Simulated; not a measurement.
O0.25+, 7.75 electrons, occupied as [He] 2s2 2p(up 2, down 1.75) (fractional occupations, a model configuration). Calculated with a radial shooting solver on a logarithmic mesh with Libxc functionals: non-relativistic Kohn-Sham, PBE, spin-polarised, spherical densities, point nucleus.

Normalised radial functions P(r) = r R(r), r in bohr:

| r | 1s up |
|---|---|
| 0.006275 | 0.2577 |
| 0.007726 | 0.3136 |
| 0.009589 | 0.3835 |
| 0.01181 | 0.4638 |
| 0.01454 | 0.5587 |
| 0.0179 | 0.6697 |
| 0.02221 | 0.8029 |
| 0.02735 | 0.9489 |
| 0.03367 | 1.1108 |
| 0.04179 | 1.2924 |
| 0.05145 | 1.4738 |
| 0.06335 | 1.6516 |
| 0.07799 | 1.8120 |
| 0.0968 | 1.9409 |
| 0.1192 | 2.0077 |
| 0.1467 | 1.9979 |
| 0.1821 | 1.8911 |
| 0.2242 | 1.6918 |
| 0.2761 | 1.4113 |
| 0.3399 | 1.0816 |
| 0.4218 | 0.7357 |
| 0.5194 | 0.4475 |
| 0.6395 | 0.2342 |
| 0.7936 | 0.0983 |
| 0.9771 | 0.0339 |
| 1.203 | 0.0089 |
| 1.481 | 0.0017 |
| 1.838 | 0.0002 |
| 2.263 | 0.0000 |
| 2.787 | 0.0000 |
| 3.459 | 0.0000 |
| 4.258 | 0.0000 |

1s up: eigenvalue -518.51 eV, 0 radial nodes, <r> = 0.200 bohr, 90 % of the charge inside 0.358 bohr.

Run time: the run behind this took 0.11 s (wall time) on one thread (processor not recorded).
